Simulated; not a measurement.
The seaborgium ion Sg+, configuration [Rn] 5f14 6d3 7s2.

Method: scalar-relativistic Kohn-Sham, BLYP, spin-polarised, spherical densities, finite nucleus; open shells are filled with parallel spins first (spin-orbit coupling, left out, can overturn this in heavy ions); Fermi nuclear charge, rms radius 5.97 fm (estimated from 0.836 A^(1/3) + 0.57 fm); computed with a radial shooting solver on a logarithmic mesh with Libxc functionals.

Energy parts (eV):
total: -1100854.90
kinetic: 1394655.07
electron-nucleus: -2877112.13
Hartree: 398347.42
exchange-correlation: -16745.26

Orbitals (lengths in bohr, moments of r in powers of bohr; <r^-3> diverges for s and p1/2; r(max) is where P^2 peaks):
orbital  occ.  eigenvalue (eV)      <r^2>      <r>  <r^-3>    r(max)
1s up       1        -165721.6  0.0001702  0.01087       -  0.006076
1s down     1        -165721.6  0.0001702  0.01087       -  0.006076
2s up       1        -32856.39   0.002492  0.04558       -   0.03813
2s down     1        -32856.32   0.002492  0.04558       -   0.03813
2p up       3        -25614.09   0.002455  0.04465   89240   0.03432
2p down     3        -25614.03   0.002455  0.04465   89240   0.03432
3s up       1        -8667.606    0.01609   0.1184       -    0.1094
3s down     1        -8667.588    0.01609   0.1184       -    0.1094
3p up       3        -6717.439    0.01853   0.1262   22930    0.1161
3p down     3        -6717.420    0.01853   0.1262   22930    0.1161
3d up       5        -5389.194    0.01569   0.1159    2179   0.09576
3d down     5        -5389.153    0.01569   0.1159    2179   0.09576
4s up       1        -2397.010    0.07228   0.2530       -    0.2424
4s down     1        -2396.959    0.07228   0.2530       -    0.2424
4p up       3        -1764.242    0.08873   0.2796    6482    0.2667
4p down     3        -1764.196    0.08873   0.2796    6482    0.2667
4d up       5        -1258.131    0.09570   0.2887   576.2    0.2692
4d down     5        -1258.076    0.09569   0.2886   576.2    0.2692
4f up       7        -766.6750    0.08819   0.2762   134.5    0.2282
4f down     7        -766.6234    0.08819   0.2762   134.5    0.2282
5s up       1        -587.7722     0.2860   0.5058       -    0.4874
5s down     1        -587.6460     0.2860   0.5058       -    0.4874
5p up       3        -380.8639     0.3766   0.5793    1764    0.5515
5p down     3        -380.7556     0.3766   0.5793    1763    0.5516
5d up       5        -202.0703     0.4966   0.6617   134.7    0.6103
5d down     5        -201.9639     0.4962   0.6615   134.7    0.6103
5f up       7         -38.6434     0.8871   0.8642   19.69    0.7035
5f down     7         -38.3302     0.8756   0.8595   19.84    0.7031
6s up       1         -99.7094      1.306    1.082       -    0.9984
6s down     1         -99.0979      1.296    1.078       -    0.9967
6p up       3         -49.6378      2.108    1.370   291.8     1.219
6p down     3         -48.4674      2.086    1.362   297.7     1.214
6d up       3         -12.3046      5.360    2.145   10.28     1.708
6d down     0         -10.8291      5.668    2.195   10.08     1.703
7s up       1         -14.5649      8.589    2.767       -     2.429
7s down     1         -13.3858      9.087    2.842       -     2.463
7p up       0          -7.0197      17.67    3.957   27.65     3.406
7p down     0          -6.4946      19.24    4.128   23.53     3.537

The highest occupied level is 6d up at -12.305 eV. For comparison, the ionisation energy in NIST's Atomic Spectra Database is 17.1 eV (semi-empirical). In exact Kohn-Sham theory the highest level is minus the ionisation energy, but local and semilocal functionals leave it too shallow, through self-interaction and a potential that decays too fast; potentials with the right tail come closer. The spin density at the nucleus is -2.29 e/bohr^3 (1s -0.11, 2s -3.88, 3s 1.48, 4s 2.35, 5s 0.57, 6s -71.64, 7s 68.94). The density falls to 0.001 e/bohr^3 at r = 4.45 bohr.

Time and hardware: the calculation behind this took 0.57 s of wall time on one thread (processor not recorded).
